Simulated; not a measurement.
`CC[O][Ga]([F])[Cl]` + H–F → `[F][Ga]([F])[Cl]` + `CCO`  (ligand exchange at a Ga–O bond)

Calculated with an electronic-structure code (gas phase, PBE0-D4/def2-TZVP geometries, no zero-point term in ΔE). CCSD(T)/CBS adds triple-zeta CCSD(T) − MP2 to the extrapolated MP2 energy (def2 sets, frozen cores). This one scheme is used for every species. DFT in def2-TZVPP. HSE06 is defined as in plane-wave codes. For Ga outer-core shells are correlated without core-valence functions, which leaves a few kJ/mol of doubt a bond. Scalar relativity is left out up to krypton. One conformer a species, not always the lowest.

```csv
level,ΔE (eV)
r2SCAN-D4,-0.21
B97M-V,-0.26
HSE06-D4,-0.19
CAM-B3LYP-D4,-0.21
ωB97M-V,-0.22
BLYP,-0.31
MP2/def2-TZVPP,-0.12
MP2/def2-QZVPP,-0.10
```

What does CCSD(T)/CBS give? (Best estimate.)

Computed: -0.11 eV. The listed levels differ from it by -0.10, -0.15, -0.08, -0.10, -0.11, -0.20, -0.01, 0.01 eV.

Largest T1 diagnostic among the species: 0.014.

Leaving LDA and LC-ωPBE aside and taking each functional with its dispersion term where it has one, the values, not all of them listed here, spread over 0.09 eV, from B97M-V to revPBE-D4. LDA lies +0.12 eV from PBE without D4. In def2-TZVPP, CCSD(T) changes the Hartree–Fock value by +0.22 eV (the triples alone add +0.03 eV) and MP2 changes it by +0.25 eV.

CCSD(T)/CBS has its own doubt, a few kJ/mol and more with outer-core shells, so smaller differences from it don't rank the levels.

Wall-clock times of runs on species here (2 to 11 atoms): revPBE-D4/def2-TZVPP single point (4 runs), 0.15 to 2.4 s each on 2 threads, plus one NVIDIA H100 GPU for one of the runs; PBE0-D4/def2-TZVP vibrational analysis (4 runs), 1.2 s to 2 min each on 2 threads, plus one NVIDIA H100 GPU for one of the runs. The processor was AMD EPYC 7R13 (where recorded). Some hosts and some GPUs were shared with other jobs. The program was a development build.
